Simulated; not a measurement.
Reactions of `CC[SiH2]S`.

Gas-phase electronic energies from the program, PBE0-D4/def2-TZVP geometries. CCSD(T)/CBS adds triple-zeta CCSD(T) − MP2 to the extrapolated MP2 energy (def2 sets, frozen cores). This one scheme is used for every species. Functionals use def2-TZVPP. Elements past krypton have def2 core potentials. For Se, Sn outer-core shells are correlated without core-valence functions, which leaves a few kJ/mol of doubt a bond. Scalar relativity is left out up to krypton. One conformer a species, not always the lowest.

```
                                                         reaction  CCSD/CBS(def2) (kcal/mol)  ωB97M-V (kcal/mol)  PBE-D4 (kcal/mol)  CCSD(T)/CBS(def2) (kcal/mol)
                      `CC[SiH2]S` + `CCCO` → `CC[SiH3]` + `OCCCS`                       26.9                26.8               26.7                          26.8
                                  `CC[SiH2]S` → ethane + `[SiH]S`                       37.4                36.4               35.5                          37.7
                       `CC[SiH2]S` + H₂Se → `CC[SiH2][SeH]` + H₂S                       -1.9                -1.3               -1.4                          -1.9
            `CC[SiH2]S` + dimethylamine → `CN(C)[SiH2]S` + ethane                      -15.8               -15.7              -14.9                         -15.9
                         `CC[SiH2]S` + CH₃SH → `CC[SiH2]CS` + H₂S                       15.1                14.7               15.2                          14.7
      `CC[SiH2]S` + `ClB[CH2][SnH3]` → `CC[SiH2][SnH3]` + `SCBCl`                       24.3                23.9               22.1                          24.6
                    `CC[SiH2]S` + `COCO` → `OCO[SiH2]S` + propane                      -35.5               -34.6              -31.9                         -35.2
              `CC[SiH2]S` + `F[SiH3]` → `F[SiH2][SiH2]S` + ethane                        0.9                 1.5               -2.9                           0.9
                                   `CC[SiH2]S` → `CCS` + `[SiH2]`                       79.3                79.4               81.0                          80.3
`CC[SiH2]S` + `C=C=C(O)[SiH2]O` → `C=C=C(O)[SiH2]S` + `CC[SiH2]O`                        1.0                 0.8                0.6                           0.9
```

Largest T1 diagnostic: 0.016, for `[SiH]S`.

Wall-clock times of runs on species here (3 to 15 atoms): PBE0-D4/def2-TZVPP single point (26 runs), 0.25 to 5.5 s each on 2 to 4 threads, plus one NVIDIA H100 GPU for 2 of the runs; B97M-V/def2-TZVPP single point (16 runs), 0.55 to 14 s each on 2 to 4 threads; PBE0-D4/def2-TZVP relaxation (26 runs), 0.6 s to 2.3 min each on 2 to 4 threads, plus one NVIDIA H100 GPU for 2 of the runs; PBE0-D4/def2-TZVP vibrational analysis (16 runs), 0.9 s to 2.8 min each on 2 to 4 threads. They ran on various AMD EPYC, Arm Neoverse and Intel Xeon processors (where recorded). Some hosts and some GPUs were shared with other jobs. The program was a development build.
